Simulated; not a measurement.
The same ligand exchange along the group C, Si, Ge, Sn.

Computed with an electronic-structure code on PBE0-D4/def2-TZVP structures; ΔE is electronic, products minus reactants. CBS: MP2 limit from def2 TZ/QZ plus the TZ coupled-cluster correction, frozen cores. Functionals use def2-TZVPP. Elements past krypton have def2 core potentials. For Br, Ge, Se, Sn outer-core shells are correlated without core-valence functions, which leaves a few kJ/mol of doubt a bond. Scalar relativity is left out up to krypton. Each species was taken in one conformer, which may not be the lowest.

```tsv
reaction	CCSD(T)/CBS(def2) (kJ/mol)
`FC(F)(F)[SeH]` + HBr → `FC(F)(F)Br` + H₂Se	13
`F[Si](F)(F)[SeH]` + HBr → `F[Si](F)(F)Br` + H₂Se	-29
`[F][Ge]([F])([F])[SeH]` + HBr → `[F][Ge]([F])([F])[Br]` + H₂Se	-8
`[F][Sn]([F])([F])[SeH]` + HBr → `[F][Sn]([F])([F])[Br]` + H₂Se	?
```

(1) Fill in the missing values. (Estimate.)

Largest T1 diagnostic: 0.013, for `[F][Sn]([F])([F])[SeH]`.

Answers

(1) The calculation gave: `[F][Sn]([F])([F])[SeH]` + HBr → `[F][Sn]([F])([F])[Br]` + H₂Se: -6.4 kJ/mol.

Wall times of runs on species here (2 to 6 atoms): PBE0-D4/def2-TZVPP single point (10 runs), 0.5 to 6.5 s each; CCSD(T)/def2-TZVPP single point (10 runs), 0.89 s to 2.9 min each. They ran on 2 to 4 threads of various AMD EPYC and Arm Neoverse processors (where recorded). Some hosts were shared, and the program was a development build.
